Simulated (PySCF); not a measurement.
Acid–base and redox partners of OS(=O)(=O)O. Gas-phase values, no solvent. One relaxed conformer stands for each flexible species; it need not be the lowest. Strings in code marks are SMILES.

These are ωB97X-D3(BJ)/def2-TZVP // PBE0-D3(BJ)/def2-TZVP (PySCF) values and carry that method's errors. Excitations are Tamm–Dancoff values on a coarser integration grid. The basis has no diffuse functions, so Rydberg states are missing or too high.

| species | S1–T1 gap (TDA) (eV) | adiabatic ionisation energy (no zero-point term) (eV) | S1 oscillator strength |
|---|---|---|---|
| neutral parent (`O=S(=O)(O)O` (O–S–O–H torsion -162°, O–S–O–H torsion -27°)) | … | 11.49 | … |
| proton added at O1 (`[OH+]=S(=O)(O)O` (O–S–O–H torsion -40°, O–S–O–H torsion -40°)) | 0.65 | 18.22 | 0.011 |
| proton added at O4 (`O=S(=O)(O)[OH2+]` (not the most basic site)) | 0.36 | 18.13 | 0.001 |
| H atom removed from O4 (`[O]S(=O)(=O)O` (O–S–O–H torsion 53°)) | – | – | – |

Some entries are withheld; supply them.


- neutral parent (`O=S(=O)(O)O` (O–S–O–H torsion -162°, O–S–O–H torsion -27°)), S1–T1 gap (TDA) (eV): 0.42
- neutral parent (`O=S(=O)(O)O` (O–S–O–H torsion -162°, O–S–O–H torsion -27°)), S1 oscillator strength: 0.003
